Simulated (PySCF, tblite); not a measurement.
## A complex of C(=O)=Se and 2 × hydrogen fluoride

A gas-phase complex of C(=O)=Se and 2 × hydrogen fluoride; neutral, singlet. The structure comes from a short search (6 tight-binding starts) and was relaxed by PBE0-D3(BJ)/def2-SVPD; another way of binding may lie lower. Frequencies by PBE0-D3(BJ)/def2-SVPD show no clear imaginary mode.

Parts: 1 = C(=O)=Se (O=C=[Se]), atoms 1–3; 2 = hydrogen fluoride (F), atoms 4–5; 3 = hydrogen fluoride (F), atoms 6–7.

Coordinates in Å:
```
O1      0.835   -0.699   -0.709
C2      0.418    0.010    0.114
Se3    -0.167    1.043    1.323
F4     -0.364   -1.730   -2.893
H5      0.217   -1.478   -2.206
F6     -2.251   -0.292   -1.759
H7     -1.749   -0.846   -2.316
```

Contacts between parts, classed by geometry: H7···F4 1.741 Å (hydrogen bond, 158°); H5···O1 1.798 Å (hydrogen bond, 161°).

Interaction energies are complex less parts, with the parts frozen as they stand in it; counterpoise-corrected, in kcal/mol (PySCF).

Problem. How strongly do the parts interact, level by level?

Solution. 
| level | interaction | superposition error removed |
| --- | --- | --- |
| wB97M-D3(BJ)/def2-TZVPD | -9.15 | -0.14 |
| PBE0-D3(BJ)/def2-TZVPD | -9.97 | -0.14 |

Problem. What holds them together? Decompose the wB97M-D3(BJ)/def2-TZVPD energy: frozen parts, their antisymmetrised product, then relaxation.

Solution. electrostatic -14.4, Pauli repulsion +16.6, orbital relaxation -9.9, dispersion correction -1.6 kcal/mol, which sum to the value before the counterpoise correction; the Pauli term holds the exchange-correlation of the frozen density too. Of the attraction, 56 % is electrostatic, 38 % is orbital relaxation, 6 % is dispersion correction.

The parts were also relaxed and run alone, at the levels used for the complex: shieldings by PBE0/pcSseg-2; core levels by delta-SCF with SCAN, pcX-2 on the ionised atom and pcseg-1 elsewhere, spin-free X2C.

Values alone: F6–H7 bond (Å): 0.920; shielding of H7 (ppm): 29.19; shielding of F4 (ppm): 410.9; shielding of H5 (ppm): 29.19; shielding of O1 (ppm): 26.3; O1 1s core level (eV): 540.30; F4 1s core level (eV): 694.12; F6 1s core level (eV): 694.12.

Problem. What does binding change?

Solution. 
| property | alone | in the complex | change |
| --- | --- | --- | --- |
| F6–H7 bond (Å) | 0.920 | 0.932 | +0.012 |
| shielding of H7 (ppm) | 29.19 | 25.81 | -3.38 |
| shielding of F4 (ppm) | 410.9 | 389.6 | -21.3 |
| shielding of H5 (ppm) | 29.19 | 25.88 | -3.31 |
| shielding of O1 (ppm) | 26.3 | 58.1 | +31.7 |
| O1 1s core level (eV) | 540.30 | 540.80 | +0.50 |
| F4 1s core level (eV) | 694.12 | 693.97 | -0.15 |
| F6 1s core level (eV) | 694.12 | 692.95 | -1.16 |

Shieldings and excitations lack spin-orbit coupling, which matters at and next to atoms heavier than Zn.

The 5 runs behind this took 8.3 min in all, one thread each of Arm Neoverse V1 on a shared host, launched as `OMP_NUM_THREADS=1 python cluster_run.py task.json out`.
